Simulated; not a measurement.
Computed with an electronic-structure code on PBE0-D4/def2-TZVP structures; ΔE is electronic, products minus reactants. CCSD(T)/CBS is the MP2 limit (def2-TZVPP, def2-QZVPP) plus CCSD(T) − MP2 in def2-TZVPP, frozen cores. This one scheme is used for every species. Functionals use def2-TZVPP. For Sc outer-core shells are correlated without core-valence functions, which leaves a few kJ/mol of doubt a bond. Scalar relativity is left out up to krypton. Each species was taken in one conformer, which may not be the lowest.

`[CH3][Sc]([Cl])[Cl]` + NH₃ → `[NH2][Sc]([Cl])[Cl]` + CH₄  (ligand exchange at the Sc–C bond)

`[CH3][Sc]([Cl])[Cl]`:

Z-matrix (Å, degrees):
```
C
Sc 1 2.140
H 1 1.096 2 111.7
H 1 1.096 2 112.1 3 122.0
H 1 1.099 2 110.2 3 -118.7
Cl 2 2.292 1 116.0 3 -146.4
Cl 2 2.292 1 115.7 3 34.4
```

NH₃:

Z-matrix (Å, degrees):
```
N
H 1 1.013
H 1 1.013 2 107.1
H 1 1.013 2 107.1 3 -114.5
```

`[NH2][Sc]([Cl])[Cl]`:

Cartesian coordinates in Å:
```
N 0.791 -0.369 0.690
Sc -0.589 0.274 -0.513
Cl -0.931 -0.960 -2.424
Cl -1.697 2.183 0.134
H 1.366 -1.190 0.548
H 1.060 0.062 1.566
```

CH₄:

Cartesian coordinates in Å:
```
C 0.000 0.000 0.000
H -0.066 -0.986 0.460
H -0.939 0.533 0.147
H 0.193 -0.109 -1.067
H 0.812 0.562 0.461
```

(1) Is it downhill or uphill in electronic energy at CCSD(T)/CBS, and by how much? (Estimate.)

(2) What do these levels give: LDA (SPW92), revPBE-D4, CAM-B3LYP-D4, ωB97X-V, PBE-QIDH, revPBE, BHLYP, CAM-B3LYP, RPA@PBE/def2-TZVPP, CCSD/def2-SVP, CCSD(T)/def2-SVP, SCS-MP2/def2-TZVPP? (An estimate is asked.)

Largest T1 diagnostic among the species: 0.014.

## Answers

(1) The calculation gave: Downhill: ΔE = -132.1 kJ/mol.

(2) Computed: LDA (SPW92) -139.0, revPBE-D4 -136.5, CAM-B3LYP-D4 -141.3, ωB97X-V -136.1, PBE-QIDH -136.1, revPBE -135.3, BHLYP -139.4, CAM-B3LYP -141.4, RPA@PBE/def2-TZVPP -136.8, CCSD/def2-SVP -149.4, CCSD(T)/def2-SVP -151.5, SCS-MP2/def2-TZVPP -140.3 kJ/mol.

Leaving LDA and LC-ωPBE aside and taking each functional with its dispersion term where it has one, the values, not all of them listed here, spread over 10.0 kJ/mol, from BLYP-D4 to HSE06-D4. From r2SCAN to r2SCAN0 (25 % exact exchange), in def2-TZVPP and without D4, ΔE moves by +3.2 kJ/mol. At CCSD(T), def2-SVP lies −19.4 kJ/mol from the extrapolated value and def2-TZVPP −5.4 kJ/mol.

Wall-clock times of runs on species here (4 to 7 atoms): revPBE-D4/def2-TZVPP single point (4 runs), 0.25 to 2.8 s each on 2 to 4 threads; CCSD(T)/def2-SVP single point (4 runs), 0.2 to 3.9 s each on 2 to 4 threads; CAM-B3LYP-D4/def2-TZVPP single point (4 runs), 0.35 to 5 s each on 2 to 4 threads; HSE06-D4/def2-TZVPP single point, 4.5 s on 2 threads; PBE0-D4/def2-TZVP relaxation (4 runs), 0.85 to 21 s each on 2 to 4 threads; PBE0-D4/def2-TZVP vibrational analysis (4 runs), 1.7 s to 1.9 min each on 2 to 4 threads. They ran on AMD EPYC 7R13 or Arm Neoverse V2 (where recorded). Some hosts were shared, and the program was a development build.
